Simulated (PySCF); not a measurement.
ZnHBr, SMILES [ZnH][Br]. Heavy atoms are numbered as in [ZnH:1][Br:3]. Hydrogens are named by the atom that carries them.

Geometry optimised at B3LYP-D3(BJ)/def2-TZVP.

All values below come from CAM-B3LYP/def2-TZVPD run with PySCF.

Mulliken values depend strongly on the basis, most of all with diffuse functions as here. ESP charges are fitted to the potential on shells at 1.4 to 2.0 van der Waals radii. Atomic charges (e), one atom of each kind:

```csv
atom,ESP fit,Mulliken,IAO,meta-Löwdin
Zn1 (ZnH),0.59,0.03,1.14,…
H on Zn1,-0.24,0.11,-0.42,…
Br3,-0.35,-0.14,-0.71,…
```

Task: What belongs in the gaps? (Estimate from the structure and the level; the computed values follow.)

Result: 
- Zn1 (ZnH), meta-Löwdin: 1.03
- H on Zn1, meta-Löwdin: -0.36
- Br3, meta-Löwdin: -0.67
